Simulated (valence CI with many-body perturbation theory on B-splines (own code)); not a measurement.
# Pa84+ in brief

Method: valence CI with perturbative core correlation (CI+MBPT): five valence electrons over a frozen Dirac-Fock core [He], a basis of 9 s, 9 p, 8 d, 6 f, 3 g, 1 h functions for each j, with the one-electron correlation potential Σ1, the two-electron term Σ2, the three-electron term Σ3, Breit, model QED; selected CI, second order for the rest, scaled by the run's own slope (own B-spline code, finite nucleus).

The last digits are not significant, and no measured levels were compared; by estimate large intervals hold to a few tenths of a per cent, small ones and those within an open d or f shell to about a per cent. Among the levels kept, up to 2700 cm⁻¹ of a level comes from second order outside the variational space, and about a tenth of that is noise between levels of different J, which matters for small intervals.

Levels are named by their leading jj configuration (3d3/2^4 stands for four electrons in 3d with j = 3/2), which in mixed levels can hold well under half, so a name can repeat and another be missing.

Rates and lifetimes use the calculated energies. Strong lines usually hold to 10 to 20 %, long lifetimes can be off by a factor of two.

What is the ground level?

(2s^2 2p1/2^2 2p3/2) J=3/2, composition 49 % 2s2 2p3 2P° + 28 % 2s2 2p3 2D° + 23 % 2s2 2p3 4S°, g = 1.285.

What is the ionisation energy?

25970 eV; NIST lists 25970 ± 200 eV (theoretical).

What are the static dipole polarisabilities of the lowest levels?

(2s^2 2p1/2^2 2p3/2) J=3/2 1.94e-05 (tensor 3.3e-06) bohr³, of which the core gives 7.70e-08.

How well does LS coupling describe the low levels?

Among the lowest 20 levels the leading LS term, summed over configurations, holds 64 % on average. For single configurations the figures are 64 % in LS and 100 % in jj coupling. Terms mix most in the J = 3/2 level at 1064.8 Ry, where the leading one holds 36 %.

Among levels below 1341.6 Ry, which E1 lines absorb most strongly from the ground level?

to (2s^2 2p1/2^2 3d5/2) J=5/2 at 0.08335 nm, f = 0.544; to (2s 2p1/2^2 2p3/2^2) J=3/2 at 0.2837 nm, f = 0.199; to (2s 2p1/2^2 2p3/2 3p1/2) J=5/2 at 0.07052 nm, f = 0.143.

Where does the other parity begin?

At (2s 2p1/2^2 2p3/2^2) J=5/2, 310.6 Ry.

Name the longest-lived excited levels whose lifetime is computed, and their main decay.

(2s^2 2p1/2 2p3/2^2) J=5/2 at 276.1 Ry lives 12.2 ps, mostly by M1 to (2s^2 2p1/2^2 2p3/2) J=3/2; (2s^2 2p1/2 2p3/2^2) J=1/2 at 281.7 Ry lives 4.10 ps, mostly by M1 to (2s^2 2p1/2^2 2p3/2) J=3/2.

Timing: the calculation behind this needed 44 s on one thread of Arm Neoverse N1. The host was shared with other jobs.
